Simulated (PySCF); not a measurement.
## From property to molecule

Computed, not measured: GIAO CAM-B3LYP/pcSseg-1 magnetisability, rotational g tensor and spin-rotation constants, non-relativistic, gas phase (PySCF). Geometry: GFN2-xTB.

Each molecule in one low-energy conformer.

Q: Give the isotropic susceptibility and related values for:
- C=C1C(C=O)=C(F)/C1=C\F
- CC#C[C@H]1C(=O)C(F)=C1F
- CCOC(=O)C(=O)O[C@H](C)CC
- C=C1C=C(F)C(F)=C1C=O
- C=C1C(C=O)=C(F)/C1=C/F
- O=Cc1ccc(F)cc1F

A: 
```
                molecule  χ, cgs (10⁻⁶ cm³/mol)  magnetisability anisotropy (10⁻³⁰ J/T²)
  C=C1C(C=O)=C(F)/C1=C\F                  -57.9                                      424
 CC#C[C@H]1C(=O)C(F)=C1F                  -68.8                                      325
CCOC(=O)C(=O)O[C@H](C)CC                 -107.7                                      380
    C=C1C=C(F)C(F)=C1C=O                  -60.8                                      642
  C=C1C(C=O)=C(F)/C1=C/F                  -57.7                                      427
         O=Cc1ccc(F)cc1F                  -69.2                                     1061
```

Timing: 6 timed runs behind this (inputs of 14 to 26 atoms) took 47 s to 4 min of wall time each (median 58 s), on one thread of various Arm Neoverse and Intel Xeon processors. The hosts were shared with other jobs, which can slow a run.
